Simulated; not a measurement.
Compare A (`BC(B)(C)O`) with its isomer B (`CBBOC`).

Calculated with an electronic-structure code (gas phase, PBE0-D4/def2-TZVP geometries, no zero-point term in ΔE). CCSD(T)/CBS adds triple-zeta CCSD(T) − MP2 to the extrapolated MP2 energy (def2 sets, frozen cores). DFT in def2-TZVPP. One conformer a species, not always the lowest.

**Question.** Which isomer does CCSD(T)/CBS put lower? Give the gap. (Estimate.)

**Answer.** Computed: B, by 154.0 kJ/mol.

**Question.** Give E(B) − E(A) in kJ/mol with PBE-D4, BLYP-D4, PBE0-D4, MP2/def2-TZVPP, LDA (SPW92), CCSD/def2-TZVPP, HF/def2-TZVPP. (Best estimate.)

**Answer.** The program gave: PBE-D4 -144.1, BLYP-D4 -167.3, PBE0-D4 -146.9, MP2/def2-TZVPP -145.2, LDA (SPW92) -122.8, CCSD/def2-TZVPP -164.0, HF/def2-TZVPP -202.2. None reverses the order clearly.

**Question.** Does the order hold for the free energy at 298.15 K (harmonic terms from PBE0-D4)? (An estimate is asked.)

**Answer.** Computed: Yes: G(B) − G(A) = -156.5 kJ/mol, for one conformer each.

Largest T1 diagnostic: 0.013.

In def2-TZVPP, CCSD(T) changes the Hartree–Fock value by +45.7 kJ/mol (the triples alone add +7.5 kJ/mol) and MP2 by +57.0 kJ/mol. Leaving LDA and LC-ωPBE aside and taking each functional with its dispersion term where it has one, the values, not all of them listed here, spread over 32.7 kJ/mol, from BHLYP-D4 to revPBE-D4. LDA lies +25.1 kJ/mol from PBE without D4.

Wall times of runs on species here (13 atoms): revPBE-D4/def2-TZVPP single point (2 runs), 2 s each; LC-wPBE/def2-TZVPP single point (2 runs), 2.4 to 2.6 s each; BHLYP-D4/def2-TZVPP single point (2 runs), 2.7 to 3 s each; CCSD(T)/def2-TZVPP single point (2 runs), 2.5 to 3 min each. They ran on 4 threads of Arm Neoverse V1 (where recorded). Some hosts were shared, and the program was a development build.
